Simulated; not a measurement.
Calculated with an electronic-structure code (gas phase, PBE0-D4/def2-TZVP geometries, no zero-point term in ΔE). CCSD(T)/CBS is the MP2 limit (def2-TZVPP, def2-QZVPP) plus CCSD(T) − MP2 in def2-TZVPP, frozen cores. This one scheme is used for every species. DFT in def2-TZVPP. Each species was taken in one conformer, which may not be the lowest.

`C[SiH](N)N` → NH₃ + `C[Si]N`  (silylene formation by 1,1-elimination)

| level | ΔE (eV) |
| --- | --- |
| B97M-V | 2.28 |
| PBE | 2.06 |
| revPBE | 1.90 |
| CAM-B3LYP | 2.28 |
| RPA@PBE/def2-TZVPP | 2.08 |
| MP2/def2-SVP | 2.22 |
| CCSD/def2-TZVPP | 2.26 |
| MP2/def2-QZVPP | 2.44 |

Question: What does CCSD(T)/CBS give? (An estimate is asked.)

Answer: The calculation gave: +2.30 eV. The listed levels differ from it by -0.02, -0.24, -0.40, -0.02, -0.22, -0.08, -0.04, 0.14 eV.

Question: What do rigid-rotor, harmonic-oscillator terms from PBE0-D4/def2-TZVP frequencies (298.15 K, 1 bar) make of the CCSD(T)/CBS value? (Best estimate.)

Answer: The calculation gave: ΔZPE = -0.03 eV, ΔH = +2.31 eV, ΔS = 156 J/(mol·K), ΔG = +1.83 eV. Modes under 50 cm⁻¹ make the entropy rough.

Largest T1 diagnostic among the species: 0.013.

Leaving LDA and LC-ωPBE aside and taking each functional with its dispersion term where it has one, the values, not all of them listed here, spread over 0.45 eV, from BLYP-D4 to r2SCAN0-D4. LDA lies +0.36 eV from PBE without D4. From BLYP to BHLYP (50 % exact exchange), in def2-TZVPP and without D4, ΔE moves by +0.45 eV.

CCSD(T)/CBS has its own doubt, a few kJ/mol and more with outer-core shells, so smaller differences from it don't rank the levels.

Wall-clock times of runs on species here (4 to 12 atoms): LC-wPBE/def2-TZVPP single point, 0.75 s on 2 threads; PBE0-D4/def2-TZVPP single point (3 runs), 0.46 to 2.4 s each on 2 to 4 threads; MP2/def2-QZVPP single point (2 runs), 13 to 18 s each on 2 to 4 threads; PBE0-D4/def2-TZVP vibrational analysis (3 runs), 7.5 s to 1.8 min each on 2 to 4 threads. They ran on AMD EPYC 7R13 or Arm Neoverse V2 (where recorded). Some hosts were shared, and the program was a development build.
